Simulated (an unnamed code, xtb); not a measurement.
Breaking the C4–H5 bond in CH4GeO (SMILES C[O][GeH]) (multiplicity 1 held, fragments rigid). Energies count from the point at 1.093 Å.
Geometry at that point (charge 0, multiplicity 1):
```xyz
7

Ge    -0.3092    -0.4404     0.6133
H     -1.3390    -0.7616    -0.6020
O      0.7362     0.6534    -0.3365
C      0.6019     1.0336    -1.6953
H      0.4997     2.1200    -1.7566
H      1.5021     0.7410    -2.2416
H     -0.2698     0.5637    -2.1609
```

R- and RO- levels are restricted; in cc, def2 and unpolarised 6-31G sets they are followed outwards from rest. U- levels take the lowest unrestricted solution at each point, which mixes spins at long bonds. Active spaces are followed from a long bond inwards. Levels need not reach the same state.

Frozen-core correlation. Filled d and f shells under p-block atoms count as core.

Codes used: unnamed code; xtb for the GFN methods. Each number belongs to the level named beside it. The GFN methods have no spin term and hold the electronic entropy of 300 K.

| level | energy at R = 3.497 Å (eV) |
|---|---|
| GFN2-xTB | 5.293 |
| U-MP2/cc-pVDZ | 4.525 |
| R-SCS-MP2/cc-pVDZ | 5.788 |
| U-SCS-MP2/cc-pVDZ | 4.596 |
| R-CCSD/cc-pVDZ | 5.147 |
| U-CCSD/cc-pVDZ | 4.534 |
| CASSCF(2,2)/cc-pVDZ | ___ |
| FIC-NEVPT4(SD) on CASSCF(2,2)/cc-pVDZ | 4.521 |
| FIC-MRCISD+Q on CASSCF(2,2)/cc-pVDZ | 4.524 |

At this distance R-CCSD, like R-SCS-MP2, ends too high: that is a failure of the method on a closed-shell reference at a broken bond, not the bond's true energy.

### Question
Some entries are withheld; supply them.

### Answer

- CASSCF(2,2)/cc-pVDZ, energy at R = 3.497 Å (eV): 4.186

Doubts at one or more of the structures used: a spin-contaminated determinant (U-MP2/cc-pVDZ, U-SCS-MP2/cc-pVDZ, U-CCSD/cc-pVDZ); a restricted determinant that unrestricted orbitals would lower (R-SCS-MP2/cc-pVDZ, R-CCSD/cc-pVDZ); other coupled-cluster roots lie near (R-CCSD/cc-pVDZ); T1 above 0.05 (R-CCSD/cc-pVDZ).
